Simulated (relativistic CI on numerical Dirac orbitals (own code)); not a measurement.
Computed by Dirac-Coulomb-Breit CI, separate exchange-only KLI orbitals for each configuration, model QED, unscaled Slater integrals (own radial code, finite nucleus).

CI space (outside the closed core [Ne]): 3s2.3p6.3d5, 3s2.3p5.3d6, 3s2.3p4.3d7, 3s.3p6.3d6, 3p6.3d7, 3s2.3p6.3d4.4s, 3s.3p5.3d7, 3s2.3p6.3d4.4p, 3s2.3p6.3d4.4d, 3s2.3p4.3d6.4s, 3s2.3p5.3d5.4s, 3s2.3p6.3d4.4f, 3s2.3p6.3d3.4s2, 3s2.3p4.3d6.4p, 3s2.3p5.3d5.4p, 3s2.3p6.3d3.4s.4p, 3s2.3p6.3d3.4s.4d, 3s.3p5.3d6.4s, 3s2.3p6.3d4.5s, 3s2.3p5.3d4.4s2, 3s2.3p6.3d3.4p2, 3s.3p6.3d5.4s, 3s2.3p6.3d4.5d, 3s2.3p6.3d4.5g, 3s2.3p6.3d3.4d2, 3p6.3d5.4s2. Levels of other configurations are missing.

At this charge energies of transitions that change n are usually good to better than 1 %, and those within a shell (Δn = 0) to a few per cent.

Outline of the computed level scheme of Mc XCIII. Lowest level of each configuration: 3s2.3p6.3d5 2D_5/2 at 0.00 eV; 3s2.3p5.3d6 4G°_11/2 at 1115.18 eV.

Some strong electric-dipole decays among the lowest 45 levels: 3s2.3p5.3d6 2D°_5/2 → 3s2.3p6.3d5 2D_5/2 (1.6e+13 s⁻¹); 3s2.3p5.3d6 2P°_3/2 → 3s2.3p6.3d5 2D_5/2 (1.3e+13 s⁻¹); 3s2.3p5.3d6 2F°_7/2 → 3s2.3p6.3d5 2D_5/2 (4.5e+12 s⁻¹); 3s2.3p5.3d6 4F°_7/2 → 3s2.3p6.3d5 4P_5/2 (1.7e+12 s⁻¹); 3s2.3p5.3d6 4D°_7/2 → 3s2.3p6.3d5 2D_5/2 (1.5e+12 s⁻¹); 3s2.3p5.3d6 4P°_5/2 → 3s2.3p6.3d5 4D_3/2 (5.2e+11 s⁻¹); 3s2.3p5.3d6 2P°_3/2 → 3s2.3p6.3d5 2D_5/2 (3.2e+11 s⁻¹); 3s2.3p5.3d6 2D°_3/2 → 3s2.3p6.3d5 4D_3/2 (2.6e+11 s⁻¹).

LS names give the leading component of a level, which can be under half, so a name can repeat, a term be missing and a line seem to break the LS rules.

Time and hardware: the calculation behind this took 19 s of wall time on one thread (processor not recorded).
